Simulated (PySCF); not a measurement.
## Correlation energy of No (nobelium, neutral)

[Rn] 5f14 6d2, high-spin 3F determinant (an excited configuration). All numbers are calculated (PySCF 2.14, scalar relativity by spin-free X2C-1e, in cc-pVDZ-X2C (9s8p6d4f1g, 100 functions)). Frozen: [Xe] 4f14 5d10; 24 electrons correlated.

```tsv
level	correlation energy (mhartree)
CCSD	-858.68
(T)	-22.24
CCSD(T)	-880.92
```

Diagnostics: T1 = 0.0094, D1 = 0.0209, largest double amplitude 0.053.

Q: Is a single reference adequate?

A: Yes, within this model without spin-orbit coupling: T1 lies below 0.03 and no double amplitude reaches 0.07.
